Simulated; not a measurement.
Question: These are the eigenvalues of the occupied orbitals of an atom or ion with whole-number occupations (hartree). Method: scalar-relativistic Kohn-Sham, BLYP, spin-polarised, spherical densities, finite nucleus; Fermi nuclear charge, rms radius of each element as measured or else 0.836 A^(1/3) + 0.57 fm; computed with a radial shooting solver on a logarithmic mesh with Libxc functionals.

| orbital | eigenvalue |
|---|---|
| 1s up | -5017.551 |
| 1s down | -5016.951 |
| 2s up | -1175.790 |
| 2s down | -1175.353 |
| 2p up | -1013.435 |
| 2p down | -1012.832 |
| 3s up | -471.4303 |
| 3s down | -469.5761 |
| 3p up | -424.8467 |

Which element is it, and in what charge state? The configuration may be excited. Open shells, if any, are filled with parallel spins first.

Answer: Z = 96, curium, charge +81: Cm81+ in [Ne] 3s2 3p3. The list shows which subshells hold electrons but not how many an open one holds; the 1s level, -5017.6 hartree, gives Z - s = 100.2 by -(Z - s)^2/2, which with screening and relativity narrows Z to a few neighbours, and the depths of the outer levels then fix element, charge and occupations together.

The run behind this took 0.12 s on one thread (processor not recorded).
